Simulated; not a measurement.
Results of a calculation; reference values are marked as such.
All-electron atom: Es XXII in [Xe] 4f14 5d10 (the NIST ground configuration). Code: a radial shooting solver on a logarithmic mesh with Libxc functionals. Model: Dirac Kohn-Sham, BLYP, spin-unpolarised, spherical densities, finite nucleus; Fermi nuclear charge, rms radius 5.85 fm (estimated from 0.836 A^(1/3) + 0.57 fm).

Unscreened Slater integrals over Kohn-Sham orbitals (cm^-1). Large and small components are both included.

integral,value
"F0(5d5/2,5d5/2)",277640
"F2(5d5/2,5d5/2)",147720
"F4(5d5/2,5d5/2)",101900
"F0(5d5/2,5d3/2)",281430
"F2(5d5/2,5d3/2)",149440
"G2(5d5/2,5d3/2)",148800
"G4(5d5/2,5d3/2)",102670
"F0(5d5/2,5p3/2)",289080
"F2(5d5/2,5p3/2)",153380
"G1(5d5/2,5p3/2)",193900
"G3(5d5/2,5p3/2)",123510
"F0(5d5/2,5p1/2)",302060
"G3(5d5/2,5p1/2)",112970
"F0(5d3/2,5d3/2)",285470
"F2(5d3/2,5d3/2)",151640
"F0(5d3/2,5p3/2)",293550
"F2(5d3/2,5p3/2)",156380
"G1(5d3/2,5p3/2)",198570
"G3(5d3/2,5p3/2)",126690
"F0(5d3/2,5p1/2)",307500
"G1(5d3/2,5p1/2)",189210
"F0(5p3/2,5p3/2)",302630
"F2(5p3/2,5p3/2)",163090
"F0(5p3/2,5p1/2)",318330
"G2(5p3/2,5p1/2)",158180
"F0(5p1/2,5p1/2)",338460

Cost: the run behind this took 0.14 s (wall time) on one thread (processor not recorded).
